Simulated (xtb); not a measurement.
BI₂, charge +1, singlet, at a GFN2-xTB geometry (a state made from the parent by changing its charge); GFN2-xTB run with xtb 6.7.1.

Input for xtb:
```
$ xtb mol.xyz --gfn 2 --chrg 1 --grad --json

# file mol.xyz
3

I     -0.00000000    -0.00000000    -1.97677716
B      0.00000000     0.00000000     0.00000000
I      0.00000000     0.00000000     1.97677716
```

What the program printed (banner, timings and long lists left out):

```
   ID    Z sym.   atoms
    1   53 I      1, 3
    2    5 B      2

           -------------------------------------------------
          |                Calculation Setup                |
           -------------------------------------------------

           -------------------------------------------------
          |                 G F N 2 - x T B                 |
           -------------------------------------------------

          ...................................................
          :                      SETUP                      :
          :.................................................:
          :  # basis functions                  24          :
          :  # atomic orbitals                  22          :
          :  # shells                            8          :
          :  # electrons                        16          :
          :  max. iterations                   250          :
          :  Hamiltonian                  GFN2-xTB          :
          :  restarted?                      false          :
          :  GBSA solvation                  false          :
          :  PC potential                    false          :
          :  electronic temp.          300.0000000     K    :
          :  accuracy                    1.0000000          :
          :  -> integral cutoff          0.2500000E+02      :
          :  -> integral neglect         0.1000000E-07      :
          :  -> SCF convergence          0.1000000E-05 Eh   :
          :  -> wf. convergence          0.1000000E-03 e    :
          :  Broyden damping             0.4000000          :
          :  net charge                          1          :
          :  unpaired electrons                  0          :
          ...................................................

 iter      E             dE          RMSdq      gap      omega  full diag
   1     -8.0649877 -0.806499E+01  0.121E+01    5.33       0.0  T
   2     -7.0668698  0.998118E+00  0.209E+01    1.82       1.0  T
   3     -8.4333949 -0.136653E+01  0.702E+00    3.65       1.0  T
   4     -8.4396966 -0.630171E-02  0.328E+00    3.79       1.0  T
   5     -8.4397469 -0.502843E-04  0.212E+00    3.75       1.0  T
   6     -8.4395950  0.151928E-03  0.467E-01    3.81       1.0  T
   7     -8.4372695  0.232551E-02  0.102E+00    3.67       1.0  T
   8     -8.4398300 -0.256046E-02  0.183E-01    3.79       1.0  T
   9     -8.4399158 -0.858212E-04  0.227E-02    3.77       2.5  T
[...]
         :: total energy              -8.392165277608 Eh    ::
[...]
        16                         -0.2777772              -7.5587
        17                         -0.2704273              -7.3587
        18                         -0.2704273              -7.3587
        19                         -0.1205047              -3.2791
       ...                                ...                  ...
        22                          0.7813066              21.2604
      -------------------------------------------------------------
                  HL-Gap            0.1385429 Eh            3.7699 eV
             Fermi-level           -0.6141062 Eh          -16.7107 eV

     #   Z          covCN         q      C6AA      α(0)
     1  53 I        0.985     0.306   350.318    32.310
     2   5 B        1.783     0.388    32.977    12.099
     3  53 I        0.985     0.306   350.318    32.310

 Mol. C6AA /au·bohr⁶  :       1860.233780
 Mol. C8AA /au·bohr⁸  :     155790.893249
 Mol. α(0) /au        :         76.719375

Wiberg/Mayer (AO) data.
largest (>0.10) Wiberg bond orders for each atom

 ---------------------------------------------------------------------------
     #   Z sym  total        # sym  WBO       # sym  WBO       # sym  WBO
 ---------------------------------------------------------------------------
     1  53 I    1.875 --     2 B    1.729     3 I    0.146
     2   5 B    3.458 --     3 I    1.729     1 I    1.729
     3  53 I    1.875 --     2 B    1.729     1 I    0.146
 ---------------------------------------------------------------------------

Topologies differ in total number of bonds
Writing topology from bond orders to xtbtopo.mol

molecular dipole:
                 x           y           z       tot (Debye)
 q only:        0.000       0.000       0.000
   full:        0.000      -0.000       0.000       0.000
molecular quadrupole (traceless):
                xx          xy          yy          xz          yz          zz
 q only:       -4.268       0.000      -4.268       0.000       0.000       8.535
  q+dip:       -2.730       0.000      -2.730      -0.000      -0.000       5.459
   full:       -2.278      -0.000      -2.278      -0.000      -0.000       4.557

           -------------------------------------------------
          | TOTAL ENERGY               -8.392165277608 Eh   |
          | GRADIENT NORM               0.000041448142 Eh/α |
          | HOMO-LUMO GAP               3.769943881784 eV   |
           -------------------------------------------------

normal termination of xtb
```
